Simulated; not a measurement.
The input:
Input:
```yaml
crystal:
  periodic: [false, false, false]
  atoms:
    - {symbol: S, position_ang: [-0.89880885, 0.02604772, 0.48959929]}
    - {symbol: S, position_ang: [0.89707958, 0.07839641, -0.48718121]}
    - {symbol: H, position_ang: [-1.52188329, -0.85435140, -0.30564322]}
    - {symbol: H, position_ang: [1.54955162, -0.81675470, 0.26695388]}
basis:
  gaussian:
    orbitals: cc-pVTZ
hamiltonian:
  xc: hf
total_charge: -1
magnetization: {spin_polarized: true, initial_magnetization: 1}
```

Q: What does this run give for the number of basis functions, <S^2>, total energy?

A: 
The number of basis functions is 96 and the <S^2> comes out as 0.768. The total energy comes out as -796.1811 Eh.

A gas-phase anion may not be bound at this level; its values then depend on the basis.
